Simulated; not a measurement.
Results of a calculation; reference values are marked as such.
Species: Ra2+. Configuration: [Rn] (the NIST ground configuration).

Level of theory: scalar-relativistic Kohn-Sham, Slater X-alpha with alpha = 0.667, spin-polarised, spherical densities, point nucleus (a radial shooting solver on a logarithmic mesh with Libxc functionals).

Energy parts (Ry):
| part | energy |
|---|---|
| total | -49903.8835 |
| kinetic | 57741.5904 |
| electron-nucleus | -125533.8084 |
| Hartree | 18716.7290 |
| exchange | -828.3945 |

Orbitals (lengths in bohr, moments of r in powers of bohr; r(90%) holds 90 % of the orbital's charge):
orbital  occ.  eigenvalue (Ry)  r(90%)   <1/r>       <r^4>
1s          2        -7656.717  0.0268   113.7   2.471e-07
2s          2        -1407.823  0.0954   26.75  0.00003459
2p          6        -1186.226  0.0922   22.82  0.00003027
3s          2        -349.7613   0.232   9.887    0.001227
3p          6        -287.5479   0.241   8.769    0.001422
3d         10        -229.9119   0.227   8.179    0.001093
4s          2        -86.32801   0.492   4.297     0.02556
4p          6        -65.97902   0.533   3.814     0.03498
4d         10        -44.28586   0.570   3.442     0.04495
4f         14        -20.82189   0.606   3.086     0.05770
5s          2        -18.61320    1.03   1.896      0.5043
5p          6        -12.51853    1.18   1.636      0.8465
5d         10         -5.88118    1.46   1.322       1.986
6s          2         -3.38386    2.38  0.7823       14.03
6p          6         -2.01773    2.99  0.6189       34.75

The highest occupied level is 6p at -27.453 eV. Summed over all electrons, <r^2> = 58.17 bohr^2, which gives a Langevin (diamagnetic) susceptibility term of -46.1 x 10^-6 cm^3/mol. The density falls to 0.001 e/bohr^3 at r = 3.94 bohr. For comparison, the ionisation energy in NIST's Atomic Spectra Database is 31 eV (theoretical). In exact Kohn-Sham theory the highest level is minus the ionisation energy, but local and semilocal functionals leave it too shallow, through self-interaction and a potential that decays too fast; potentials with the right tail come closer.

Beside tabulated values, note that scalar-relativistic runs lack spin-orbit coupling.

Cost: the calculation behind this took 0.46 s on one thread (processor not recorded).
